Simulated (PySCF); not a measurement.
A series of related molecules.

All values: PBE0/pcSseg-1 (PySCF) at GFN2-xTB geometries, gas phase, one conformer each.

**Question.** Rank by HOMO–LUMO gap, lowest first.
A. `C#C[SiH2]OC/C=C/CC`
B. `CC#C[SiH2]OC/C=C/CC`
C. `CC/C=C/CO[SiH2]C#N`
D. `CC/C=C/CO[SiH2]Cl`

**Answer.** C (6.38 eV), A (6.93 eV), B (7.10 eV), D (7.54 eV).

**Question.** Rank by LUMO energy, highest first.
A. `C#C[SiH2]OC/C=C/CC`
B. `CC/C=C/CO[SiH2]P`
C. `CC/C=C/CO[SiH2]C#N`
D. `CC#C[SiH2]OC/C=C/CC`

**Answer.** B (0.08 eV), D (-0.12 eV), A (-0.39 eV), C (-0.90 eV).

**Question.** Rank by dipole moment, highest first.
A. `[CH:1]#[C:2][SiH2:3][O:4][CH2:5]/[CH:6]=[CH:7]/[CH2:8][CH3:9]` with C2–Si3–O4–C5 -58°, Si3–O4–C5–C6 180°, O4–C5–C6–C7 124°, C6–C7–C8–C9 118°
B. `[CH3:1][C:2]#[C:3][SiH2:4][O:5][CH2:6]/[CH:7]=[CH:8]/[CH2:9][CH3:10]` with C3–Si4–O5–C6 -57°, Si4–O5–C6–C7 179°, O5–C6–C7–C8 125°, C7–C8–C9–C10 118°
C. `[CH3:1][CH2:2]/[CH:3]=[CH:4]/[CH2:5][O:6][SiH2:7][Cl:8]` with C1–C2–C3–C4 -125°, C3–C4–C5–O6 115°, C4–C5–O6–Si7 155°, C5–O6–Si7–Cl8 180°
D. `[CH3:1][CH2:2]/[CH:3]=[CH:4]/[CH2:5][O:6][SiH2:7][PH2:8]` with C1–C2–C3–C4 0°, C3–C4–C5–O6 120°, C4–C5–O6–Si7 166°, C5–O6–Si7–P8 177°, O6–Si7–P8–H 176° and 83°
E. `[CH3:1][CH2:2]/[CH:3]=[CH:4]/[CH2:5][O:6][SiH2:7][F:8]` with C1–C2–C3–C4 125°, C3–C4–C5–O6 -117°, C4–C5–O6–Si7 -159°, C5–O6–Si7–F8 -179°
F. `[CH3:1][CH2:2]/[CH:3]=[CH:4]/[CH2:5][O:6][SiH2:7][C:8]#[N:9]` with C1–C2–C3–C4 -118°, C3–C4–C5–O6 3°, C4–C5–O6–Si7 -173°, C5–O6–Si7–C8 58°

**Answer.** F (3.37 D), E (2.95 D), C (2.70 D), B (2.05 D), D (1.83 D), A (1.31 D).

All values together:

```
             SMILES                        change     formula  μ (D)  HOMO (eV)  LUMO (eV)  lowest IAO charge (e)  highest IAO charge (e)  lowest Hirshfeld charge (e)  highest Hirshfeld charge (e)
    CC/C=C/CO[SiH3]                        parent    C5H12OSi   1.14      -7.30       0.17             -0.644 (O)             +0.877 (Si)                   -0.226 (O)                   +0.378 (Si)
 CC/C=C/CO[SiH2]C#N        H on Si replaced by CN   C6H11NOSi   3.37      -7.28      -0.90             -0.630 (O)             +1.022 (Si)                   -0.200 (O)                   +0.455 (Si)
CC#C[SiH2]OC/C=C/CC  H on Si replaced by propynyl    C8H14OSi   2.05      -7.22      -0.12             -0.640 (O)             +1.021 (Si)                   -0.223 (O)                   +0.404 (Si)
   CC/C=C/CO[SiH2]P       H on Si replaced by PH2   C5H13OPSi   1.83      -7.37       0.08             -0.646 (O)             +0.843 (Si)                   -0.226 (O)                   +0.337 (Si)
  CC/C=C/CO[SiH2]Cl        H on Si replaced by Cl  C5H11ClOSi   2.70      -7.48       0.06             -0.650 (O)             +1.044 (Si)                   -0.228 (O)                   +0.391 (Si)
   CC/C=C/CO[SiH2]F         H on Si replaced by F   C5H11FOSi   2.95      -7.47       0.11             -0.644 (O)             +1.308 (Si)                   -0.224 (O)                   +0.475 (Si)
 C#C[SiH2]OC/C=C/CC   H on Si replaced by ethynyl    C7H12OSi   1.31      -7.32      -0.39             -0.639 (O)             +1.025 (Si)                   -0.221 (O)                   +0.416 (Si)
```

Conformers: `[CH3:1][CH2:2]/[CH:3]=[CH:4]/[CH2:5][O:6][SiH3:7]` with C1–C2–C3–C4 -119°, C3–C4–C5–O6 -126°, C4–C5–O6–Si7 180°; `[CH3:1][CH2:2]/[CH:3]=[CH:4]/[CH2:5][O:6][SiH2:7][C:8]#[N:9]` with C1–C2–C3–C4 -118°, C3–C4–C5–O6 3°, C4–C5–O6–Si7 -173°, C5–O6–Si7–C8 58°; `[CH3:1][C:2]#[C:3][SiH2:4][O:5][CH2:6]/[CH:7]=[CH:8]/[CH2:9][CH3:10]` with C3–Si4–O5–C6 -57°, Si4–O5–C6–C7 179°, O5–C6–C7–C8 125°, C7–C8–C9–C10 118°; `[CH3:1][CH2:2]/[CH:3]=[CH:4]/[CH2:5][O:6][SiH2:7][PH2:8]` with C1–C2–C3–C4 0°, C3–C4–C5–O6 120°, C4–C5–O6–Si7 166°, C5–O6–Si7–P8 177°, O6–Si7–P8–H 176° and 83°; `[CH3:1][CH2:2]/[CH:3]=[CH:4]/[CH2:5][O:6][SiH2:7][Cl:8]` with C1–C2–C3–C4 -125°, C3–C4–C5–O6 115°, C4–C5–O6–Si7 155°, C5–O6–Si7–Cl8 180°; `[CH3:1][CH2:2]/[CH:3]=[CH:4]/[CH2:5][O:6][SiH2:7][F:8]` with C1–C2–C3–C4 125°, C3–C4–C5–O6 -117°, C4–C5–O6–Si7 -159°, C5–O6–Si7–F8 -179°; `[CH:1]#[C:2][SiH2:3][O:4][CH2:5]/[CH:6]=[CH:7]/[CH2:8][CH3:9]` with C2–Si3–O4–C5 -58°, Si3–O4–C5–C6 180°, O4–C5–C6–C7 124°, C6–C7–C8–C9 118°.

**Question.** Give the shifts from the parent, `CC/C=C/CO[SiH3]`.

**Answer.** 
```json
{"SMILES": "CC/C=C/CO[SiH2]C#N", "change in μ (D)": "+2.23", "change in HOMO (eV)": "+0.02", "change in LUMO (eV)": "-1.07"}
{"SMILES": "CC#C[SiH2]OC/C=C/CC", "change in μ (D)": "+0.91", "change in HOMO (eV)": "+0.08", "change in LUMO (eV)": "-0.29"}
{"SMILES": "CC/C=C/CO[SiH2]P", "change in μ (D)": "+0.69", "change in HOMO (eV)": "-0.07", "change in LUMO (eV)": "-0.09"}
{"SMILES": "CC/C=C/CO[SiH2]Cl", "change in μ (D)": "+1.56", "change in HOMO (eV)": "-0.18", "change in LUMO (eV)": "-0.11"}
{"SMILES": "CC/C=C/CO[SiH2]F", "change in μ (D)": "+1.81", "change in HOMO (eV)": "-0.17", "change in LUMO (eV)": "-0.06"}
{"SMILES": "C#C[SiH2]OC/C=C/CC", "change in μ (D)": "+0.17", "change in HOMO (eV)": "-0.02", "change in LUMO (eV)": "-0.56"}
```

Timing: 7 timed runs behind this (PBE0/pcSseg-1 NMR shielding; inputs of 19 to 24 atoms) needed 83 s to 3.2 min of wall time each (median 1.8 min), on one thread of Intel Xeon at 2.5 GHz. The hosts were shared with other jobs, which can slow a run.
